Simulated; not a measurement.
GaH2(NMe2) (C2H8GaN), relaxed as a singlet with RKS r2SCAN-D4/def2-SVP, starting from the GFN2-xTB geometry. Force threshold 0.02 eV/Å.

Start:

```xyz
12

Ga    1.1517    0.0366   -1.4790
H     0.7718   -0.8381   -2.7032
H     2.4077    0.9425   -1.3758
N     0.0301    0.0020   -0.0438
C     0.2636    0.7793    1.1573
C    -1.1706   -0.8092    0.0060
H    -0.5626    1.4748    1.3505
H     1.1843    1.3580    1.0225
H     0.3802    0.1340    2.0368
H    -1.2599   -1.3552   -0.9392
H    -1.1298   -1.5345    0.8280
H    -2.0665   -0.1902    0.1399
```

(1) Estimate the energy that the relaxation releases and the steps that it takes.

(2) Does the start keep its bonding and symmetry?

(3) Predict the relaxed structure.

Answers

(1) 0.03 eV, in 5 steps; 6.5 s on 4 threads of Arm Neoverse V2 on a shared host. No frequencies were taken in this run, so the end may be a saddle point.

(2) By distances, no bond broke or formed. The bond that changes most is C6–H11, from 1.10 to 1.11 Å (atoms count from 1). Point group C2v at the start, C2v at the end, both within 0.05 Å.

(3) 
```xyz
12

Ga    1.1670    0.0384   -1.5012
H     0.7516   -0.8622   -2.7007
H     2.4090    0.9663   -1.3636
N     0.0470    0.0017   -0.0613
C     0.2683    0.7723    1.1421
C    -1.1540   -0.8015   -0.0031
H    -0.5724    1.4679    1.3431
H     1.1886    1.3704    1.0608
H     0.3645    0.1201    2.0344
H    -1.2894   -1.3721   -0.9345
H    -1.1223   -1.5251    0.8373
H    -2.0580   -0.1761    0.1468
```
Bond lengths: 2 × C–N 1.45 Å; 1 × Ga–N 1.82 Å; 6 × C–H 1.10 to 1.11 Å; 2 × Ga–H 1.56 Å.
